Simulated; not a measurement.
A geometry optimisation was started from the structure below. Al(OEt)2, ligands placed rigidly round Al1: bent 90.

```xyz
17

Al    -0.3513    -0.4953    -2.2989
O      0.8231    -0.4953    -1.1246
C      1.8461    -0.4471    -0.1669
C      2.5913     0.8784    -0.2315
H      1.3999    -0.5784     0.8247
H      2.5375    -1.2761    -0.3534
H      1.9142     1.6989    -0.0048
H      3.4105     0.8834     0.4847
H      2.9913     1.0272    -1.2323
O     -1.5250    -0.4953    -1.1252
C     -2.4523    -0.4947    -0.0712
C     -1.8853     0.2013     1.1595
H     -3.3625     0.0171    -0.4064
H     -2.7063    -1.5338     0.1716
H     -1.6881     1.2471     0.9414
H     -2.5914     0.1376     1.9817
H     -0.9518    -0.2750     1.4515
```
Charge 0, spin multiplicity 2.

Question: Describe the outcome of relaxing it with PBE/def2-SVP, unrestricted.

Answer: After 49 energy evaluations the energy has fallen by 95.5 kJ/mol and the intended bonds are there, in a shape that is bent, 128°. The end point (C1): minimum.

Final distances Al1–O2 1.717 Å, Al1–O10 1.711 Å; angles at Al1 128°.

Another start of this set ends 11.02 kJ/mol lower at this level (bent, 115°; that end against this one: sorted bond angles differing by up to 13°; C–O–Al–O torsions 174/175° against 8/12°; C2). At the end point <S²> = 0.75. Bonds are judged by distance (1.2 times the sum of covalent radii, 1.32 for bridging hydrogen, 1.5 where pieces are held stiffly; atoms across a flat four-ring of two O, N, S or halogen bridges, and doubly bridged s-block atoms, are not joined).
